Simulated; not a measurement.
Pa37+, configuration [Kr] 4d10 4f8.

Method: Dirac Kohn-Sham, LB94 model potential, spin-unpolarised, spherical densities, finite nucleus; open shells fill j = l - 1/2 first; Fermi nuclear charge, rms radius 5.6995 fm; computed with a radial shooting solver on a logarithmic mesh with Libxc functionals.

Energy parts (eV):
part                   energy
kinetic             883575.24
electron-nucleus  -1786610.43
Hartree             192143.74
(The LB94 potential has no energy functional, so no total or exchange-correlation energy is given.)

Orbitals (lengths in bohr, moments of r in powers of bohr):
| orbital | occ. | eigenvalue (eV) | <1/r> | <r> | <r^2> |
|---|---|---|---|---|---|
| 1s1/2 | 2 | -114362.8 | 120.2 | 0.01386 | 0.0002695 |
| 2s1/2 | 2 | -22411.55 | 30.35 | 0.05740 | 0.003973 |
| 2p1/2 | 2 | -21690.84 | 30.38 | 0.04648 | 0.002737 |
| 2p3/2 | 4 | -18037.07 | 22.55 | 0.05657 | 0.003901 |
| 3s1/2 | 2 | -6652.104 | 11.09 | 0.1490 | 0.02554 |
| 3p1/2 | 2 | -6317.886 | 11.02 | 0.1399 | 0.02292 |
| 3p3/2 | 4 | -5473.575 | 8.956 | 0.1578 | 0.02891 |
| 3d3/2 | 4 | -4932.222 | 8.856 | 0.1361 | 0.02170 |
| 3d5/2 | 6 | -4759.311 | 8.435 | 0.1414 | 0.02329 |
| 4s1/2 | 2 | -2604.026 | 4.898 | 0.3167 | 0.1132 |
| 4p1/2 | 2 | -2453.017 | 4.814 | 0.3135 | 0.1118 |
| 4p3/2 | 4 | -2216.485 | 4.103 | 0.3455 | 0.1352 |
| 4d3/2 | 4 | -1972.692 | 3.963 | 0.3374 | 0.1306 |
| 4d5/2 | 6 | -1926.775 | 3.818 | 0.3464 | 0.1374 |
| 4f5/2 | 6 | -1616.350 | 3.621 | 0.3225 | 0.1193 |
| 4f7/2 | 2 | -1603.241 | 3.568 | 0.3265 | 0.1221 |
| 5s1/2 | 0 | -1369.231 | 2.575 | 0.5798 | 0.3752 |
| 5p1/2 | 0 | -1301.022 | 2.516 | 0.5865 | 0.3854 |
| 5p3/2 | 0 | -1213.071 | 2.256 | 0.6289 | 0.4429 |

The highest occupied level is 4f7/2 at -1603.2 eV. The electron density at the nucleus is 5.718e+06 e/bohr^3. Summed over all electrons, <r^2> = 3.766 bohr^2, which gives a Langevin (diamagnetic) susceptibility term of -2.98 x 10^-6 cm^3/mol.

Timing: the calculation behind this took 0.13 s of wall time on one thread (processor not recorded).
